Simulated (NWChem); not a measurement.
```tsv
	SMILES	formula	geometry optimised at
A	N[Te]N	N2H4Te	PBE0/def2-SVP
B	[NH2][Mg][NH2]	MgN2H4	PBE0/def2-SVP
C	[SnH][NH2]	SnNH3, singlet	PBE0/def2-SVP
D	[NH2][Be][NH2]	BeN2H4	PBE0/def2-SVP
```

Rank by vertical ionisation energy (ΔSCF), lowest first, as NWChem gives it at PBE/def2-SVP; def2 core potentials past Kr. Flexible species stand in one conformer each, which need not be the lowest.

B (7.71 eV), A (8.09 eV), C (8.60 eV), D (8.85 eV)
